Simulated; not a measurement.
`C[O][Hf]([NH2])([OH])[OH]` + CH₃SH → `C[O][Hf]([OH])([OH])[S]C` + NH₃  (ligand exchange at the Hf–N bond)

Computed with an electronic-structure code on PBE0-D4/def2-TZVP structures; ΔE is electronic, products minus reactants. CCSD(T)/CBS is the MP2 limit (def2-TZVPP, def2-QZVPP) plus CCSD(T) − MP2 in def2-TZVPP, frozen cores. This one scheme is used for every species. Functionals use def2-TZVPP. Elements past krypton have def2 core potentials. For Hf outer-core shells are correlated without core-valence functions, which leaves a few kJ/mol of doubt a bond. One conformer a species, not always the lowest.

```
    level  ΔE (kJ/mol)
revPBE-D4        -37.3
   B2PLYP        -31.9
```

Problem. What does CCSD(T)/CBS give? (Best estimate.)

Solution. The program gave: -36.3 kJ/mol. The listed levels differ from it by -1.0, 4.4 kJ/mol.

Largest T1 diagnostic among the species: 0.015.

Leaving LDA and LC-ωPBE aside and taking each functional with its dispersion term where it has one, the values, not all of them listed here, spread over 11.0 kJ/mol, from B97M-V to CAM-B3LYP-D4. At CCSD(T), def2-SVP lies +7.3 kJ/mol from the extrapolated value and def2-TZVPP +0.7 kJ/mol.

CCSD(T)/CBS has its own doubt, a few kJ/mol and more with outer-core shells, so smaller differences from it don't rank the levels.

Wall-clock times of runs on species here: PBE0-D4/def2-TZVP vibrational analysis (4 runs), 7.5 s to 3.4 min each. They ran on 2 to 4 threads of AMD EPYC 7R13 or Intel Xeon 6975P-C (where recorded), plus one NVIDIA H100 GPU for 2 of the runs. Some shared hosts and GPUs; development build.
